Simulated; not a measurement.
Results of a calculation; reference values are marked as such.
All-electron atom: Cm in [Rn] 5f7 6d1 7s2.

Code: a radial shooting solver on a logarithmic mesh with Libxc functionals. Model: scalar-relativistic Kohn-Sham, PBEsol, spin-polarised, spherical densities, point nucleus; open shells are filled with parallel spins first (spin-orbit coupling, left out, can overturn this in heavy ions).

Energy parts (eV):
| part | energy |
|---|---|
| total | -849499.03 |
| kinetic | 1020498.54 |
| electron-nucleus | -2170163.61 |
| Hartree | 313852.55 |
| exchange-correlation | -13686.52 |

Orbitals (lengths in bohr, moments of r in powers of bohr; r(max) is where P^2 peaks):
[
 {"orbital": "1s down", "occ.": "1", "eigenvalue (eV)": "-128944.2", "r(max)": "0.007488"},
 {"orbital": "1s up", "occ.": "1", "eigenvalue (eV)": "-128944.2", "r(max)": "0.007488"},
 {"orbital": "2s up", "occ.": "1", "eigenvalue (eV)": "-24511.91", "r(max)": "0.04512"},
 {"orbital": "2s down", "occ.": "1", "eigenvalue (eV)": "-24511.87", "r(max)": "0.04512"},
 {"orbital": "2p up", "occ.": "3", "eigenvalue (eV)": "-20020.90", "r(max)": "0.03910"},
 {"orbital": "2p down", "occ.": "3", "eigenvalue (eV)": "-20020.86", "r(max)": "0.03910"},
 {"orbital": "3s up", "occ.": "1", "eigenvalue (eV)": "-6275.715", "r(max)": "0.1281"},
 {"orbital": "3s down", "occ.": "1", "eigenvalue (eV)": "-6274.897", "r(max)": "0.1281"},
 {"orbital": "3p up", "occ.": "3", "eigenvalue (eV)": "-5042.973", "r(max)": "0.1321"},
 {"orbital": "3p down", "occ.": "3", "eigenvalue (eV)": "-5042.113", "r(max)": "0.1321"},
 {"orbital": "3d up", "occ.": "5", "eigenvalue (eV)": "-4049.257", "r(max)": "0.1082"},
 {"orbital": "3d down", "occ.": "5", "eigenvalue (eV)": "-4048.571", "r(max)": "0.1082"},
 {"orbital": "4s up", "occ.": "1", "eigenvalue (eV)": "-1640.864", "r(max)": "0.2847"},
 {"orbital": "4s down", "occ.": "1", "eigenvalue (eV)": "-1640.301", "r(max)": "0.2847"},
 {"orbital": "4p up", "occ.": "3", "eigenvalue (eV)": "-1239.239", "r(max)": "0.3066"},
 {"orbital": "4p down", "occ.": "3", "eigenvalue (eV)": "-1238.751", "r(max)": "0.3066"},
 {"orbital": "4d up", "occ.": "5", "eigenvalue (eV)": "-861.5086", "r(max)": "0.3092"},
 {"orbital": "4d down", "occ.": "5", "eigenvalue (eV)": "-860.9668", "r(max)": "0.3093"},
 {"orbital": "4f up", "occ.": "7", "eigenvalue (eV)": "-469.9726", "r(max)": "0.2662"},
 {"orbital": "4f down", "occ.": "7", "eigenvalue (eV)": "-469.1530", "r(max)": "0.2663"},
 {"orbital": "5s up", "occ.": "1", "eigenvalue (eV)": "-374.8385", "r(max)": "0.5850"},
 {"orbital": "5s down", "occ.": "1", "eigenvalue (eV)": "-372.2039", "r(max)": "0.5841"},
 {"orbital": "5p up", "occ.": "3", "eigenvalue (eV)": "-248.2870", "r(max)": "0.6529"},
 {"orbital": "5p down", "occ.": "3", "eigenvalue (eV)": "-244.9026", "r(max)": "0.6515"},
 {"orbital": "5d up", "occ.": "5", "eigenvalue (eV)": "-122.1957", "r(max)": "0.7325"},
 {"orbital": "5d down", "occ.": "5", "eigenvalue (eV)": "-118.1522", "r(max)": "0.7299"},
 {"orbital": "6s up", "occ.": "1", "eigenvalue (eV)": "-57.4319", "r(max)": "1.229"},
 {"orbital": "6s down", "occ.": "1", "eigenvalue (eV)": "-53.4663", "r(max)": "1.233"},
 {"orbital": "6p up", "occ.": "3", "eigenvalue (eV)": "-27.0010", "r(max)": "1.478"},
 {"orbital": "6p down", "occ.": "3", "eigenvalue (eV)": "-23.9453", "r(max)": "1.494"},
 {"orbital": "5f up", "occ.": "7", "eigenvalue (eV)": "-8.1548", "r(max)": "0.9193"},
 {"orbital": "7s up", "occ.": "1", "eigenvalue (eV)": "-4.8404", "r(max)": "3.188"},
 {"orbital": "5f down", "occ.": "0", "eigenvalue (eV)": "-4.0926", "r(max)": "0.9172"},
 {"orbital": "7s down", "occ.": "1", "eigenvalue (eV)": "-4.0244", "r(max)": "3.346"},
 {"orbital": "6d up", "occ.": "1", "eigenvalue (eV)": "-2.4803", "r(max)": "2.206"},
 {"orbital": "6d down", "occ.": "0", "eigenvalue (eV)": "-1.2276", "r(max)": "2.370"},
 {"orbital": "7p up", "occ.": "0", "eigenvalue (eV)": "-1.1917", "r(max)": "4.647"},
 {"orbital": "7p down", "occ.": "0", "eigenvalue (eV)": "-0.8793", "r(max)": "4.970"}
]

The highest occupied level is 6d up at -2.480 eV. The configuration is held as typed, so some empty levels lie below it. Summed over all electrons, <r^2> = 96.72 bohr^2, which gives a Langevin (diamagnetic) susceptibility term of -76.6 x 10^-6 cm^3/mol. Spin moment in Bohr magnetons: 8.

Time and hardware: the run behind this took 0.41 s of wall time on one thread (processor not recorded).
